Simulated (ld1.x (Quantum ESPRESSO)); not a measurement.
**Building the TM potential for hydrogen (PW91, scalar-relativistic).**

H (Z = 1), norm-conserving Troullier–Martins (Kleinman–Bylander form), made with ld1.x (Quantum ESPRESSO) 7.5 (PW91, scalar-relativistic). Core none, reference 1s1. Waves: 1s (bound): rc 1.10 bohr; 2p channel at 0.45 Ry: rc 0.95 bohr. Local part: all-electron potential smoothed inside 0.95 bohr (lloc = -1). Core correction: none.

All-electron outer shells of the reference configuration (PW91, scalar-relativistic, ld1.x):

| shell | level (eV) | outermost node (bohr) | outermost maximum (bohr) |
| --- | --- | --- | --- |
| 1s | -6.55 | – | 1.03 |

Results:

```json
{
  "Cutoffs needed": "25 Ry and 40 Ry (the cutoffs (Ry, on a coarse ladder) from which the occupation-weighted sum of valence levels, in a spherical-Bessel basis at the reference potential, stays within 10 and 1 mRy of its value at 400 Ry)",
  "Ghost test": "no extra level below or beside the all-electron valence levels (s, p, d, f tested) (spherical-Bessel basis up to 400 Ry, 20 bohr box)"
}
```

Generation and tests took about 0.28 s on one core of a shared server CPU.
